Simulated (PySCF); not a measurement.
hydrogen iodide (HI), singlet, at a GFN2-xTB geometry (core potentials on I).

PySCF was given this input:
```python
from pyscf import gto, scf, dft, solvent

mol = gto.Mole()
mol.atom = '''
    I    -0.000000   -0.000000   -0.029098
    H     0.000000    0.000000    1.542181
'''
mol.basis = 'def2-svpd'
mol.ecp = {'I': 'def2-svpd'}
mol.charge = 0
mol.spin = 0
mol.verbose = 4
mol.build()

mf = dft.RKS(mol)
mf.xc = 'm062x'
mf = mf.ddCOSMO()
mf.with_solvent.eps = 2.3741
mf.kernel()
mf.analyze()
```

Q: What does this run give for the nuclear repulsion energy, HOMO-LUMO gap, dipole moment, total energy, HOMO energy?

A: 
| Property | Value |
|---|---|
| nuclear repulsion energy | 8.4195 Eh |
| HOMO-LUMO gap | 9.30 eV |
| dipole moment | 0.60 D |
| total energy | -298.2157 Eh |
| HOMO energy | -9.08 eV |
